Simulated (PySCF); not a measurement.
Telling isomers of C₆H₄N₂O apart by NMR

Non-relativistic, fast rotation and ring inversion assumed for equivalent nuclei, one computed conformer, gas phase. Coordinates at the GFN2-xTB level; shielding tensors at PBE0/pcSseg-1 (GIAO); J: B3LYP/pcJ-1 (spin–dipole term left out of most H,H and C,H couplings); PySCF.

δ = σ(ref) − σ, references computed at the same level: 1H and 13C against TMS. Multiplet labels drop J under 1 Hz and among equivalent protons, and merge close values. Unscaled 3J(H,H) run several per cent high. Where no couplings were computed, multiplicities follow the n + 1 count of equivalent neighbours, and m marks all less simple cases (inequivalent or close neighbours, rings, F or P nearby). Vicinal couplings that depend on rotamer populations or ring flexing (ring, CH–CH, X–H and H–F types) are those of the one conformer. Acid and N–H amide carbonyl carbons lie up to 10 ppm further downfield in solution (hydrogen bonding). Shifts are as computed. Against solution values, carbons near 30 ppm lie about +3 ppm off and those near 130 ppm about +5 ppm. Of 1211 compounds with measured shifts, 218 miss one by over three times the rms of a fit or turn the order of signals round; such compounds aren't used in these exercises. OH and NH positions are gas-phase values without hydrogen bonding to other molecules.

(1) Tabulate the signals of `C=C(C#CC#N)NC=O`, `N#Cc1ccn(C=O)c1`, `N#Cc1cc(O)ccn1` and their relative energies.

(2) What is the quickest way to tell N#Cc1ccn(C=O)c1 from N#Cc1cc(O)ccn1?

(3) What is the quickest way to tell C=C(C#CC#N)NC=O from N#Cc1cc(O)ccn1?

(4) What is the quickest way to tell C=C(C#CC#N)NC=O from N#Cc1ccn(C=O)c1?

Results:

(1) 
```tsv
SMILES	carbon types	δC	δH	E rel. (kcal/mol)
C=C(C#CC#N)NC=O	4×C 1×CH 1×CH2	157.2, 129.4, 116.3, 111.7, 82.8, 76.5	8.12 (t, 1H), 5.95 (br, 1H), 5.47 (dd, 1H), 5.34 (d, 1H)	52.0
N#Cc1ccn(C=O)c1	2×C 4×CH	161.9, 131.2, 124.9, 124.2, 119.2, 107.0	8.88 (s, 1H), 8.00 (dd, 1H), 6.90 (dd, 1H), 6.83 (dd, 1H)	0.0
N#Cc1cc(O)ccn1	3×C 3×CH	170.0, 157.5, 140.7, 122.7, 121.6, 117.8	8.89 (d, 1H), 7.13 (d, 1H), 7.04 (s, 1H), 4.86 (br s, 1H)	0.8
```

Energies are electronic energies at PBE0/pcSseg-1 on these geometries, without zero-point or thermal terms, each for the one conformer computed, which needn't be the lowest.

(2) Both give the same number of carbon signals, but DEPT or the intensities differ. The first has a substituted aromatic carbon (C) at 107.0 ppm, the second an aromatic carbon bearing oxygen (C) at 170.0 ppm. Their most deshielded carbons lie at 161.9 and 170.0 ppm.

(3) Both give the same number of carbon signals, but DEPT or the intensities differ. The first has a β carbon of an enol-ether or enamine type C=C (CH2) at 116.3 ppm, the second an aromatic carbon bearing oxygen (C) at 170.0 ppm. Their most deshielded carbons lie at 157.2 and 170.0 ppm. In the proton spectra the most deshielded non-exchanging signals are 8.12 (t, J = 1.4 Hz, 1H) and 8.89 (d, 1H).

(4) Both give the same number of carbon signals, but DEPT or the intensities differ. The first has a β carbon of an enol-ether or enamine type C=C (CH2) at 116.3 ppm, the second an aromatic CH at 124.2 ppm. Their most deshielded carbons lie at 157.2 and 161.9 ppm. In the proton spectra the most deshielded non-exchanging signals are 8.12 (t, J = 1.4 Hz, 1H) and 8.88 (s, 1H).

Wall time of the runs with 13 atoms in the input: PBE0/pcSseg-1 NMR shielding (3 runs), 25 to 98 s each; B3LYP/pcJ-1 indirect spin-spin coupling (2 runs), 97 s to 1.8 min each. They ran on one thread of various Arm Neoverse and Intel Xeon processors (where recorded). This isn't a like-for-like benchmark. Some hosts were shared, so the times are rough.
